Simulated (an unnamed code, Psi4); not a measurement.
Psi4 was given this input:
```
memory 2 GB

molecule mol {
-1 2
In    1.501800    0.151700   -1.546400
C     0.369900   -1.040900    0.483500
C    -0.638200   -0.901100   -0.483900
C    -0.919200    0.469000   -0.623200
C    -0.083900    1.174800    0.257200
C     0.713800    0.241200    0.941200
H     0.727000   -1.974500    0.893000
H    -1.190700   -1.707400   -0.944100
H    -1.723600    0.891100   -1.207500
H    -0.135200    2.233100    0.466700
H     1.378200    0.463100    1.763700
}

set {
  basis sto-3g
  reference uks
  scf_type pk
  puream true
  d_convergence 1e-8
  dft_radial_points 99
  dft_spherical_points 590
}

energy('b3lyp5')
print_variables()
```

**Question.** Give the equivalent unnamed-code input.

**Answer.** Several could match; the one computed here: 
Unnamed-code input:
```yaml
crystal:
  periodic: [false, false, false]
  atoms:
    - {symbol: In, position_ang: [1.50180000, 0.15170000, -1.54640000]}
    - {symbol: C, position_ang: [0.36990000, -1.04090000, 0.48350000]}
    - {symbol: C, position_ang: [-0.63820000, -0.90110000, -0.48390000]}
    - {symbol: C, position_ang: [-0.91920000, 0.46900000, -0.62320000]}
    - {symbol: C, position_ang: [-0.08390000, 1.17480000, 0.25720000]}
    - {symbol: C, position_ang: [0.71380000, 0.24120000, 0.94120000]}
    - {symbol: H, position_ang: [0.72700000, -1.97450000, 0.89300000]}
    - {symbol: H, position_ang: [-1.19070000, -1.70740000, -0.94410000]}
    - {symbol: H, position_ang: [-1.72360000, 0.89110000, -1.20750000]}
    - {symbol: H, position_ang: [-0.13520000, 2.23310000, 0.46670000]}
    - {symbol: H, position_ang: [1.37820000, 0.46310000, 1.76370000]}
basis:
  gaussian:
    orbitals: STO-3G
hamiltonian:
  xc: b3lyp5
total_charge: -1
magnetization: {spin_polarized: true, initial_magnetization: 1}
accuracy: high
```

Both were run: Psi4 gave -5875.439899 Eh and the unnamed code -5875.439928 Eh, 0.029 mEh apart.
